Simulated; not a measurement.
NiCl2(CO)2 (NiC₂Cl₂O₂). Total charge 0; singlet. Geometry B3LYP-D4/def2-SVP.

Cartesian coordinates in Å:
```
Ni -0.008 -0.003 0.001
Cl -0.647 1.629 1.288
Cl 0.620 -1.640 -1.287
C -0.476 0.981 -1.479
O -0.758 1.587 -2.389
C 0.481 -0.978 1.479
O 0.788 -1.576 2.387
```

The restricted singlet is unstable towards broken spin symmetry in Hartree–Fock (as tested in another run); at HF/STO-3G this wasn't settled.

Question: Estimate the orbital energies around the gap (eV) with HF/STO-3G, r2SCAN-D4/def2-TZVP, PBE0-D4/def2-TZVP, ωB97X-V/def2-TZVP, ωB97M-V/def2-TZVP.

Answer: 
```tsv
orbital	HF/STO-3G	r2SCAN-D4/def2-TZVP	PBE0-D4/def2-TZVP	ωB97X-V/def2-TZVP	ωB97M-V/def2-TZVP
HOMO−5	-11.94	-8.23	-9.79	-11.95	-11.79
HOMO−4	-11.29	-8.13	-9.18	-11.81	-11.78
HOMO−3	-10.59	-7.63	-9.08	-11.50	-11.34
HOMO−2	-10.42	-7.30	-8.60	-10.98	-10.85
HOMO−1	-10.37	-7.22	-8.51	-10.94	-10.82
HOMO	-5.39	-6.75	-8.15	-10.54	-10.44
LUMO	2.20	-4.76	-3.45	-1.25	-1.17
LUMO+1	4.17	-3.74	-2.91	-0.69	-0.72
LUMO+2	4.69	-2.80	-1.92	0.48	0.43
LUMO+3	5.46	-2.49	-1.63	0.80	0.74
LUMO+4	6.76	-2.20	-1.35	1.09	1.03
LUMO+5	7.69	0.94	0.92	2.35	1.78
```

Timing: 5 timed runs behind this (inputs of 7 atoms) needed 0.6 to 14 s of wall time each (median 7 s), on 4 threads of Arm Neoverse V1. Among them: PBE0-D4/def2-TZVP single point, 5.5 s; wB97M-V/def2-TZVP single point, 14 s. Each time covers all that its run computed. The hosts were shared, and the program was a development build.
